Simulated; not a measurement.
Reactions of C3H11BSi, SMILES `C[SiH2]B(C)C`.

Isolated molecules relaxed with PBE0-D4/def2-TZVP; ΔE leaves out vibrations. CBS: MP2 limit from def2 TZ/QZ plus the TZ coupled-cluster correction, frozen cores. This one scheme is used for every species. def2 core potentials past Kr. For Ge, In, Se, Zr outer-core shells are correlated without core-valence functions, which leaves a few kJ/mol of doubt a bond. Scalar relativity is left out up to krypton. Each species was taken in one conformer, which may not be the lowest. Close contacts that the SMILES don't draw, and that count in the energies: H···Zr 2.72 Å in `C[Se][Zr]([F])([F])[Cl]`.

(1) Order these by ΔE at CCSD(T)/CBS, lowest first. (Estimate.)
A. `C[SiH2]B(C)C` + `CCSC` → `CSB(C)C` + `CC[SiH2]C`
B. `C[SiH2]B(C)C` + `CC=S` → `C[SiH2]CC=S` + `CBC`
C. `C[SiH2]B(C)C` + `[F][Zr]([F])([Cl])[SeH]` → `CB(C)[SiH3]` + `C[Se][Zr]([F])([F])[Cl]`
D. `C[SiH2]B(C)C` + `C[NH][InH2]` → `C[N](C)[InH2]` + `CB[SiH2]C`
E. `C[SiH2]B(C)C` + `[OH][GeH2][CH2]Cl` → `CB(C)CCl` + `C[SiH2][GeH2][OH]`
F. `C[SiH2]B(C)C` + CH₃OH → `CO[SiH2]C` + `CBC`
G. `C[SiH2]B(C)C` + `[OH][GeH]([OH])[OH]` → `C[O][GeH]([OH])[OH]` + `CB(C)[SiH3]`

Largest T1 diagnostic: 0.017, for `C[N](C)[InH2]`.

Results:

(1) A (-152.4 kJ/mol), F (-115.2 kJ/mol), E (-53.7 kJ/mol), B (-26.3 kJ/mol), C (+43.3 kJ/mol), D (+75.5 kJ/mol), G (+95.3 kJ/mol).

Wall-clock times of runs on species here: PBE0-D4/def2-TZVP vibrational analysis (17 runs), 28 s to 5.6 min each. They ran on 2 to 4 threads of various AMD EPYC, Arm Neoverse and Intel Xeon processors (where recorded), plus one NVIDIA H100 GPU for one of the runs. Some shared hosts and GPUs; development build.
